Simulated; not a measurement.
Pa I, configuration [Rn] 5f2 6d1 7d2 (not the ground configuration).

All-electron calculation, Dirac Kohn-Sham, PBE, spin-unpolarised, spherical densities, point nucleus; open shells fill j = l - 1/2 first. Program: a radial shooting solver on a logarithmic mesh with Libxc functionals.

Energy parts (Ry):
total: -54603.2583
kinetic: 66618.7514
electron-nucleus: -140657.1650
Hartree: 20373.1388
exchange-correlation: -937.9835

Orbitals (lengths in bohr, moments of r in powers of bohr; r(90%) holds 90 % of the orbital's charge):
orbital,occ.,eigenvalue (Ry),<r^2>,<r^4>,r(90%),small-component weight
1s1/2,2,-8290.598,0.0002695,2.070e-07,0.0256,1.24e-01
2s1/2,2,-1542.136,0.003980,0.00002828,0.0908,2.93e-02
2p1/2,2,-1486.113,0.002751,0.00001625,0.0788,2.94e-02
2p3/2,4,-1219.489,0.003918,0.00003017,0.0922,2.49e-02
3s1/2,2,-388.0286,0.02575,0.001007,0.221,1.00e-02
3p1/2,2,-362.6634,0.02317,0.0008570,0.213,9.97e-03
3p3/2,4,-301.4081,0.02932,0.001346,0.238,8.66e-03
3d3/2,4,-261.2489,0.02203,0.0008547,0.213,8.56e-03
3d5/2,6,-248.7571,0.02367,0.0009731,0.220,8.23e-03
4s1/2,2,-98.40113,0.1198,0.02059,0.466,3.62e-03
4p1/2,2,-87.02867,0.1198,0.02107,0.470,3.51e-03
4p3/2,4,-71.15112,0.1476,0.03182,0.521,3.01e-03
4d3/2,4,-53.03984,0.1476,0.03371,0.531,2.80e-03
4d5/2,6,-50.11294,0.1566,0.03781,0.546,2.68e-03
4f5/2,6,-26.33654,0.1518,0.04150,0.559,2.34e-03
4f7/2,8,-25.58213,0.1563,0.04390,0.567,2.29e-03
5s1/2,2,-21.95251,0.5211,0.3813,0.964,1.14e-03
5p1/2,2,-17.58933,0.5690,0.4630,1.01,1.05e-03
5p3/2,4,-13.89793,0.7023,0.7065,1.13,8.81e-04
5d3/2,4,-7.53347,0.9036,1.240,1.30,6.91e-04
5d5/2,6,-6.98964,0.9624,1.409,1.34,6.54e-04
6s1/2,2,-3.75104,2.558,9.372,2.15,2.75e-04
6p1/2,2,-2.50821,3.223,15.33,2.43,2.18e-04
6p3/2,4,-1.90775,4.148,25.53,2.77,1.70e-04
5f5/2,2,-0.59748,2.956,19.97,2.52,2.64e-04
6d3/2,1,-0.54712,9.204,144.4,4.26,7.72e-05
5f7/2,0,-0.54514,3.154,23.17,2.61,2.51e-04
6d5/2,0,-0.50233,10.05,173.3,4.45,7.09e-05
7d3/2,2,-0.08693,86.99,10960,12.6,8.36e-06
7d5/2,0,-0.08294,90.61,11870,12.8,8.31e-06

The highest occupied level is 7d3/2 at -1.183 eV. The configuration is held as typed, so some empty levels lie below it. Summed over all electrons, <r^2> = 236.9 bohr^2, which gives a Langevin (diamagnetic) susceptibility term of -188 x 10^-6 cm^3/mol.

The calculation behind this took 0.32 s on one thread (processor not recorded).
